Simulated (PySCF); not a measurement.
**Deuteron quadrupole couplings in `CCC(C)(C)P=C=C(C)F`**

Compound: C8H14FP.
Structure used (GFN2-xTB), in Å, numbered top down from 1:
```
atom  x, y, z in Å
C1    -1.9189    1.2392    1.3388
C2    -1.3344    0.8415   -0.0109
C3    -0.9357   -0.6354   -0.1157
C4    -2.1239   -1.5629    0.1378
C5    -0.3593   -0.9128   -1.5046
P6     0.3937   -1.0549    1.1963
C7     1.5853   -0.0329    0.7446
C8     2.6307    0.7010    0.4905
C9     3.7614    0.3767   -0.4295
F10    2.7597    1.9416    1.0570
H11   -2.0769    2.3148    1.3727
H12   -1.2334    0.9716    2.1436
H13   -2.8737    0.7514    1.5173
H14   -2.0618    1.0614   -0.7979
H15   -0.4478    1.4516   -0.2028
H16   -2.4759   -1.4829    1.1640
H17   -1.8374   -2.5984   -0.0397
H18   -2.9469   -1.3161   -0.5314
H19    0.4765   -0.2482   -1.7147
H20   -0.0079   -1.9413   -1.5798
H21   -1.1232   -0.7576   -2.2658
H22    3.8131    1.1160   -1.2292
H23    4.7004    0.4092    0.1226
H24    3.6245   -0.6125   -0.8557
```

Level: PBE0/pcSseg-1 (PySCF, non-relativistic); Q(2H) = 0.00286 b; rigid geometry, the same for H and D, with no vibrational averaging.

Question: What are Vzz, η and χzz (234.96 MHz × Q × Vzz) at all hydrogens?

Answer: 
| atom | bonded to | bond length (Å) | Vzz (au) | η | χzz (kHz) |
| --- | --- | --- | --- | --- | --- |
| H11 | C1 | 1.088 | 0.3161 | 0.02 | 212 |
| H12 | C1 | 1.091 | 0.3069 | 0.03 | 206 |
| H13 | C1 | 1.087 | 0.3165 | 0.01 | 213 |
| H14 | C2 | 1.094 | 0.3017 | 0.03 | 203 |
| H15 | C2 | 1.093 | 0.2986 | 0.03 | 201 |
| H16 | C4 | 1.088 | 0.3132 | 0.02 | 210 |
| H17 | C4 | 1.089 | 0.3119 | 0.02 | 210 |
| H18 | C4 | 1.089 | 0.3133 | 0.02 | 211 |
| H19 | C5 | 1.088 | 0.3124 | 0.02 | 210 |
| H20 | C5 | 1.090 | 0.3115 | 0.03 | 209 |
| H21 | C5 | 1.089 | 0.3126 | 0.02 | 210 |
| H22 | C9 | 1.090 | 0.3075 | 0.03 | 207 |
| H23 | C9 | 1.090 | 0.3084 | 0.03 | 207 |
| H24 | C9 | 1.086 | 0.3142 | 0.03 | 211 |

Question: How does χzz go with the bond length over the 14 C–H bonds?

Answer: A straight-line fit has a slope of -14.5 kHz for each 0.01 Å, with a correlation coefficient of -0.92, over lengths from 1.086 to 1.094 Å. The longer bonds have the smaller couplings here.

The structure is a single GFN2-xTB conformer in the gas phase; no vibrational or solvent corrections. GFN2-xTB bond lengths can be off by several hundredths of an ångström, more for odd bonds, and the gradients follow them. A larger basis could move these couplings by a tenth or more.

The PBE0/pcSseg-1 NMR shielding run behind this (24 atoms in its input) took 69 s of wall time on one thread of Arm Neoverse V1, with a peak memory of 1.1 GiB. The host was shared, so the time is rough.
